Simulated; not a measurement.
Reactions of CH3Cl3SSiZn (`[CH3][Zn][S][Si](Cl)(Cl)Cl`).

Computed with an electronic-structure code on PBE0-D4/def2-TZVP structures; ΔE is electronic, products minus reactants. CCSD(T)/CBS adds triple-zeta CCSD(T) − MP2 to the extrapolated MP2 energy (def2 sets, frozen cores). This one scheme is used for every species, atoms too. Open shells (•) are unrestricted, without spin–orbit coupling. Spin–orbit coupling would lower the free atoms: a little for C, Cl, S, Si. Scalar relativity is left out up to krypton. Each species was taken in one conformer, which may not be the lowest. Close contacts that the SMILES don't draw, and that count in the energies: Cl···Zn 2.90 Å in `[CH3][Zn][S][Si](Cl)(Cl)Cl`.

Q: Order these by ΔE at CCSD(T)/CBS, lowest first. (An estimate is asked.)
A. `[CH3][Zn][S][Si](Cl)(Cl)Cl` → C• + 3 Cl• + 3 H• + S• + Si• + Zn (atom)
B. `[CH3][Zn][S][Si](Cl)(Cl)Cl` + `CNC` → `[CH3][Zn][N](C)C` + `S[Si](Cl)(Cl)Cl`
C. `[CH3][Zn][S][Si](Cl)(Cl)Cl` + `[SiH3]N[SiH3]` → `[CH3][Zn][N]([SiH3])[SiH3]` + `S[Si](Cl)(Cl)Cl`
D. `[CH3][Zn][S][Si](Cl)(Cl)Cl` + NH₃ → `[CH3][Zn][NH2]` + `S[Si](Cl)(Cl)Cl`
E. `[CH3][Zn][S][Si](Cl)(Cl)Cl` + `C#CO` → `C#C[O][Zn][CH3]` + `S[Si](Cl)(Cl)Cl`
F. `[CH3][Zn][S][Si](Cl)(Cl)Cl` + CH₃SH → `[CH3][Zn][CH2]S` + `S[Si](Cl)(Cl)Cl`

A: E (+46.1 kJ/mol), C (+79.1 kJ/mol), D (+115.2 kJ/mol), B (+123.6 kJ/mol), F (+150.4 kJ/mol), A (+3266.6 kJ/mol).

Largest T1 diagnostic: 0.017, for Zn (atom).

Wall times of runs on species here (4 to 14 atoms): PBE0-D4/def2-TZVP relaxation (12 runs), 2.4 to 75 s each on 2 to 4 threads, plus one NVIDIA H100 GPU for 4 of the runs; PBE0-D4/def2-TZVP vibrational analysis (11 runs), 7.5 s to 2.8 min each on 2 to 4 threads, plus one NVIDIA H100 GPU for 4 of the runs. They ran on various AMD EPYC, Arm Neoverse and Intel Xeon processors (where recorded). Some hosts and some GPUs were shared, and the program was a development build.
